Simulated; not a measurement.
Molecular dynamics of BrClF₂H₂Si

The input (input.yaml):

```yaml
crystal:
  periodic: [false, false, false]
  atoms:
    - { symbol: Si, position_ang: [-0.408877, -0.095152, -0.49011] }
    - { symbol: Cl, position_ang: [1.446992, -1.036263, 0.670932] }
    - { symbol: F, position_ang: [-0.560536, -1.58933, -1.098267] }
    - { symbol: F, position_ang: [-1.970737, 0.150952, -0.165489] }
    - { symbol: H, position_ang: [0.183821, 0.723698, -1.556162] }
    - { symbol: H, position_ang: [1.239942, 0.249187, 1.342664] }
    - { symbol: Br, position_ang: [0.069294, 1.596909, 1.296431] }
magnetization:
  spin_polarized: true
basis:
  gaussian: { orbitals: def2-SVP }
hamiltonian:
  xc: pbe0
  dispersion: d4
md:
  timestep: 0.5
  n_steps: 200
  ensemble: nve
  temperature: 100.0
  initial_velocities: maxwell_boltzmann
  seed: 3995
```

Run as:

```bash
$ dft run input.yaml --threads 4 --pin off --max-ram 5120MiB --backend cpu --events-out ev --progress --plain --runs-dir out
```

It starts at the highest image of a converged band, a first-order saddle point between two minima.

Output, in part (step lines, the closing report, with atoms numbered from 0):

```
md step     0: t =     0.00 fs  T =   100.0 K  F+E_penalty+E_count = -95876.37860471 eV  E_kin = 0.064630 eV  conserved = -95876.31397471 eV  (29 SCF iters)
md step     1: t =     0.50 fs  T =    99.5 K  F+E_penalty+E_count = -95876.37827159 eV  E_kin = 0.064298 eV  conserved = -95876.31397351 eV  (26 SCF iters)
md step     2: t =     1.00 fs  T =    98.3 K  F+E_penalty+E_count = -95876.37748607 eV  E_kin = 0.063515 eV  conserved = -95876.31397156 eV  (26 SCF iters)
md step     3: t =     1.50 fs  T =    96.4 K  F+E_penalty+E_count = -95876.37627817 eV  E_kin = 0.062309 eV  conserved = -95876.31396884 eV  (27 SCF iters)
md step     4: t =     2.00 fs  T =    94.0 K  F+E_penalty+E_count = -95876.37469042 eV  E_kin = 0.060725 eV  conserved = -95876.31396549 eV  (27 SCF iters)
md step     5: t =     2.50 fs  T =    91.0 K  F+E_penalty+E_count = -95876.37277574 eV  E_kin = 0.058814 eV  conserved = -95876.31396165 eV  (27 SCF iters)
md step     6: t =     3.00 fs  T =    87.6 K  F+E_penalty+E_count = -95876.37059513 eV  E_kin = 0.056638 eV  conserved = -95876.31395730 eV  (27 SCF iters)
md step     7: t =     3.50 fs  T =    84.0 K  F+E_penalty+E_count = -95876.36821610 eV  E_kin = 0.054263 eV  conserved = -95876.31395289 eV  (26 SCF iters)
[... lines left out ...]
Total energy: -95877.54764064 eV, -3523.4348876575 hartree
Atom 0 at    -0.818175     0.388824    -0.571335 Å, force    -0.364290    -0.116553     0.779126 eV/Å
Atom 1 at     2.054788    -1.464384     0.808780 Å, force     0.400328     0.007735     0.240127 eV/Å
Atom 2 at    -0.353438    -1.154938    -0.493387 Å, force    -0.164335     0.363918    -0.306231 eV/Å
Atom 3 at    -2.427547     0.344362    -0.411447 Å, force     0.399638     0.094986    -0.162382 eV/Å
Atom 4 at    -0.447655     1.046061    -1.834922 Å, force     0.039003    -0.130842    -0.025631 eV/Å
Atom 5 at     3.033793    -1.101306     1.571127 Å, force    -0.142513    -0.086807    -0.138179 eV/Å
Atom 6 at    -0.011788     1.480439     1.179118 Å, force    -0.167830    -0.132437    -0.386830 eV/Å
Dipole moment:     0.368938     0.236166    -0.067554 e Å
```

The steps, from the saved trajectory:

| time (fs) | T (K) | potential energy less start (eV) | conserved less start (meV/atom) |
| --- | --- | --- | --- |
| 0 | 100 | 0.000 | 0.00 |
| 3 | 88 | 0.008 | 0.00 |
| 6 | 65 | 0.023 | 0.01 |
| 9 | 53 | 0.030 | 0.01 |
| 12 | 62 | 0.024 | 0.01 |
| 15 | 79 | 0.013 | 0.00 |
| 18 | 85 | 0.010 | 0.00 |
| 21 | 93 | 0.005 | 0.01 |
| 24 | 109 | -0.006 | 0.00 |
| 27 | 114 | -0.009 | 0.01 |
| 30 | 150 | -0.032 | 0.00 |
| 33 | 176 | -0.049 | 0.00 |
| 36 | 211 | -0.072 | 0.00 |
| 39 | 247 | -0.095 | 0.00 |
| 42 | 293 | -0.124 | 0.01 |
| 45 | 360 | -0.168 | 0.00 |
| 48 | 430 | -0.213 | 0.00 |
| 51 | 505 | -0.262 | 0.00 |
| 54 | 571 | -0.304 | 0.00 |
| 57 | 638 | -0.348 | 0.00 |
| 60 | 717 | -0.399 | 0.00 |
| 63 | 800 | -0.452 | 0.01 |
| 66 | 910 | -0.523 | -0.01 |
| 69 | 1004 | -0.584 | 0.01 |
| 72 | 1121 | -0.660 | -0.02 |
| 75 | 1207 | -0.715 | 0.01 |
| 78 | 1337 | -0.799 | -0.02 |
| 81 | 1443 | -0.868 | 0.01 |
| 84 | 1575 | -0.953 | -0.02 |
| 87 | 1664 | -1.011 | 0.01 |
| 90 | 1761 | -1.074 | -0.02 |
| 93 | 1817 | -1.110 | 0.00 |
| 96 | 1860 | -1.137 | 0.00 |
| 99 | 1893 | -1.159 | -0.01 |

The run went to its last step. The conserved energy stayed within 0.022 meV per atom of its start (net change -0.021 meV per atom), so the integration is sound. The kinetic energy rose, since the run started high on the potential surface and went downhill. It ends in pieces (BrF2HSi + ClH), so much of that is their flight and rotation, not heat. A run of 0.1 ps of so small a system gives no equilibrium averages. The orbitals were unrestricted but ended closed-shell.

Between its relaxed ends the band would form Si1–Br7, Cl2–H6 and break Si1–Cl2, H6–Br7. These pairs go: Si1–Br7 2.51 → 2.21 Å, Cl2–H6 1.47 → 1.29 Å, Si1–Cl2 2.38 → 3.69 Å, H6–Br7 1.79 → 4.01 Å. In the last frame they stand as after the step (other bonds may differ from the relaxed reactants and products). It ends as BrF2HSi + ClH. Pairs count as bonded within 1.25 times the sum of covalent radii (0.12 Å more for H–H).

Last frame:

```xyz
7
Properties=species:S:1:pos:R:3
Si -0.818 0.389 -0.571
Cl 2.055 -1.464 0.809
F -0.353 -1.155 -0.493
F -2.428 0.344 -0.411
H -0.448 1.046 -1.835
H 3.034 -1.101 1.571
Br -0.012 1.480 1.179
```

The run took 14 min on 4 threads of Arm Neoverse N1, on a shared host, peak memory 0.39 GiB.
